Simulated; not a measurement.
Input and output for GaH2(NCO) (CH2GaNO).

```yaml
crystal:
  periodic: [false, false, false]
  atoms:
    - {symbol: Ga, position_ang: [0.644756, 1.120230, 0.001982]}
    - {symbol: H, position_ang: [2.197297, 0.985745, 0.046731]}
    - {symbol: H, position_ang: [-0.238871, 2.403935, -0.035129]}
    - {symbol: N, position_ang: [-0.279021, -0.466403, -0.017383]}
    - {symbol: C, position_ang: [-0.871564, -1.511308, -0.004021]}
    - {symbol: O, position_ang: [-1.452596, -2.532209, 0.007810]}
basis:
  gaussian: {orbitals: cc-pVTZ}
hamiltonian: {xc: {name: PBE0}}
scf: {lower_state_search: light}
```

```sh
$ dft run in.yaml --threads 4 --pin off --events-out ev --progress --plain --max-ram 3916MiB
```

Shortened log:

```
Functional definition: PBE0
1038 factors; their error is unknown
mean field evaluation 1: about -56969.7830 eV, gradient 5.8e1 eV
mean field evaluation 2: about -56961.8975 eV, gradient 8.2e1 eV
mean field evaluation 4: about -56975.3700 eV, gradient 4.3e0 eV
mean field evaluation 8: about -56975.6021 eV, gradient 1.9e-1 eV
mean field -56975.60213527 eV, -2093.8147590211 hartree, gradient 3.7e-5 eV, S^2 0.000000; 0 other end points of the search recorded, 0 dependent functions left out
reference -56975.60216475 eV, -2093.8147601043 hartree; 27, 27 occupied and 134, 134 virtual orbitals, 1038 factors
Total energy: -56975.60216475 eV, -2093.8147601043 hartree
```

Run time 1.1 s (4 threads of AMD EPYC 7B13 on a shared host).
